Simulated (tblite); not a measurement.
C₆H₁₄OP₂.
Atom-mapped SMILES: `[CH3:1][P:2]([CH3:3])[P@@:4]([CH3:5])(=[O:6])[CH:7]1[CH2:8][CH2:9]1` (hydrogens: H10, H11, H12 on C1; H13, H14, H15 on C3; H16, H17, H18 on C5; H19 on C7; H20, H21 on C8; H22, H23 on C9)

Structure used (GFN2-xTB), in Å, numbered top down from 1:
```
atom  x, y, z in Å
C1    -1.8553   -1.5623   -0.1057
P2    -1.7073    0.1229   -0.8504
C3    -2.7186    1.0441    0.3931
P4     0.2094    0.5437    0.1847
C5     0.6453    2.2733   -0.2545
O6     0.1837    0.3048    1.6396
C7     1.4571   -0.4531   -0.6964
C8     2.7801   -0.5996   -0.0044
C9     1.8387   -1.7535   -0.0582
H10   -1.5828   -1.5302    0.9494
H11   -1.1988   -2.2521   -0.6340
H12   -2.8827   -1.9086   -0.2115
H13   -2.3234    0.8778    1.3956
H14   -2.7033    2.1085    0.1637
H15   -3.7488    0.6947    0.3392
H16    0.5808    2.4294   -1.3272
H17    1.6575    2.4688    0.0955
H18   -0.0417    2.9408    0.2617
H19    1.4300   -0.3876   -1.7759
H20    2.8941   -0.1016    0.9480
H21    3.6774   -0.6230   -0.6052
H22    1.3330   -2.0169    0.8596
H23    2.0710   -2.5931   -0.6968
```

Computed values, GFN2-xTB/tblite, gas phase, harmonic and unscaled. This tight-binding method is rough: wavenumbers can miss measured ones by several per cent, in bad cases by 10 to 20. One conformer, not necessarily the lowest.

Harmonic wavenumbers (cm⁻¹): 37.7, 58.3, 93.3, 134.4, 148.1, 157.0, 167.0, 195.9, 202.9, 210.2, 227.7, 271.7, 285.8, 347.8, 387.1, 497.6, 653.7, 711.2, 734.2, 748.3, 806.7, 813.0, 830.5, 837.2, 845.5, 865.9, 903.8, 950.2, 965.9, 985.4, 1012.4, 1066.3, 1072.2, 1091.0, 1153.5, 1206.6, 1227.6, 1302.0, 1312.9, 1316.1, 1329.0, 1421.6, 1422.3, 1430.7, 1434.5, 1442.1, 1444.4, 1453.9, 1474.2, 2980.0, 2984.0, 2998.5, 3000.7, 3004.1, 3009.2, 3011.0, 3011.8, 3034.4, 3043.1, 3075.1, 3077.0, 3081.0, 3098.6.

A = 1796, B = 916.7, C = 757.8 MHz; mass 164.052 u (most abundant isotopes); point group C1, symmetry number 1.

Question: Zero-point energy?

Answer: ½Σν̃ = 41048 cm⁻¹ = 117.36 kcal/mol.

Question: Give the ideal-gas entropy at 298.15 K and 1 bar in the rigid-rotor, harmonic-oscillator model (classical rotation).

Answer: Translation 41.22, rotation 29.93, vibration 41.65: S = 112.8 cal/(mol K).

Question: And Cp and H(298.15 K) − H(0)?

Answer: Cp = 48.28 cal/(mol K), of which vibrations give 40.33 (their classical limit is 63 R = 125.2); H(298.15 K) − H(0) = 8.82 kcal/mol without the zero-point energy, 6.45 from vibrations.

Question: How do the functions run with temperature in this model?

Answer: 
```
 T (K)  S (cal/(mol K))  Cp (cal/(mol K))  H − H(0) (kcal/mol)  G − H(0) (kcal/mol)  ln q(vib)
    50             61.3              15.3                 0.54                -2.53       0.76
   100             75.0              24.7                 1.55                -5.95       2.48
373.15            124.6              57.1                12.77               -33.72      12.77
   500            143.2              69.9                20.86               -50.72      17.17
   750            175.1              87.7                40.73               -90.63      25.31
  1000            202.1              99.5                64.22              -137.87      32.73
```

q(vib) and H(0) count from the zero-point level.

Question: Blend soft modes into free rotors: weight 1/[1 + (100 cm⁻¹/ν̃)⁴] for the oscillator and the rest for a rotor with moment μB/(μ + B), μ = h/(8π²ν), B = 10⁻⁴⁴ kg m². What vibrational entropy results?

Answer: 38.61 cal/(mol K) in place of 41.65, which changes −T·S at 298.15 K by +0.90 kcal/mol.

Question: What must be added to the electronic energy to get the Gibbs energy at 298.15 K and 1 bar?

Answer: ZPE + [H(298.15 K) − H(0)] − T·S = 117.36 + 8.82 − 33.63 = 92.55 kcal/mol.

Hindered rotation and anharmonicity are outside this model. Other conformers, if any are populated, would add a mixing term that is left out. The structure is chiral; the term R ln 2 for an equal mix with its mirror image is left out.

Time and hardware: the GFN2-xTB harmonic vibrations run behind this (23 atoms in its input) needed 0.95 s of wall time on one thread of Arm Neoverse V2. The host was shared with other jobs.
